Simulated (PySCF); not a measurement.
Isomers of C7H13FSi, one GFN2-xTB conformer each. Single-point energies are computed at PBE0/pcSseg-1 (PySCF, gas phase, no added dispersion term), electronic only.

Task: Rank them by PBE0/pcSseg-1 energy, lowest first (kJ/mol).
A. `[CH2:1]=[CH:2][Si@@H:3]1[CH2:4][CH2:5][C@@H:6]1[C@@H:7]([CH3:8])[F:9]` with C1–C2–Si3–C4 -135°, C5–C6–C7–C8 -176°
B. `[CH3:1][C:2]#[C:3][Si@@H:4]([F:5])[C@H:6]([CH3:7])[CH2:8][CH3:9]` with C3–Si4–C6–C7 64°, Si4–C6–C8–C9 -169°
C. `[CH2:1]=[C:2]([CH3:3])[C@@H:4]1[CH2:5][SiH2:6][C@@H:7]1[CH2:8][F:9]` with C1–C2–C4–C5 -167°, Si6–C7–C8–F9 71°, C2–C4–C5–Si6 -143°, C4–C5–Si6–C7 15°, C5–Si6–C7–C8 101°, C2–C4–C7–Si6 146°
D. `[F:1][C@@H:2]1[CH2:3][CH2:4][CH:5]=[CH:6][C@@H:7]1[CH2:8][SiH3:9]` with C6–C7–C8–Si9 67°, F1–C2–C3–C4 173°, C2–C3–C4–C5 45°, C3–C4–C5–C6 -15°, C5–C6–C7–C8 105°

Result: B (0.0), D (99.1), A (144.2), C (194.8).

As drawn, the lowest has a C≡C bond and an Si–F bond, which the highest lacks; the highest has a four-membered ring and a C=C bond outside aromatic rings, which the lowest lacks. GFN2-xTB itself gives, in the same order: 0.0, 23.3, 166.6, 132.6. Both levels put the same isomer lowest; measured from each level's own lowest isomer, the values differ by up to 75.8 kJ/mol (F[C@@H]1CCC=C[C@@H]1C[SiH3]: 23.3 against 99.1).

Task: Which frontier levels, dipoles and rotational constants go with these structures?

Result: 
```json
{"SMILES": "CC#C[Si@@H](F)[C@H](C)CC", "HOMO (eV, PBE0/pcSseg-1)": "-7.69", "LUMO (eV)": "-0.15", "dipole (D)": "2.68", "A, B, C (MHz)": "1585, 751.4, 639.6"}
{"SMILES": "F[C@@H]1CCC=C[C@@H]1C[SiH3]", "HOMO (eV, PBE0/pcSseg-1)": "-7.35", "LUMO (eV)": "0.29", "dipole (D)": "1.77", "A, B, C (MHz)": "1993, 947.2, 715.9"}
{"SMILES": "C=C[Si@@H]1CC[C@@H]1[C@@H](C)F", "HOMO (eV, PBE0/pcSseg-1)": "-7.43", "LUMO (eV)": "-0.49", "dipole (D)": "1.29", "A, B, C (MHz)": "1545, 1242, 861.4"}
{"SMILES": "C=C(C)[C@@H]1C[SiH2][C@@H]1CF", "HOMO (eV, PBE0/pcSseg-1)": "-7.11", "LUMO (eV)": "0.02", "dipole (D)": "1.96", "A, B, C (MHz)": "1719, 1070, 804.3"}
```

Cost: 4 timed runs behind this (PBE0/pcSseg-1 NMR shielding; inputs of 22 atoms) took 94 s to 2.1 min of wall time each, on one thread of Arm Neoverse N1 or Intel Xeon at 2.5 GHz. The hosts were shared with other jobs, which can slow a run.
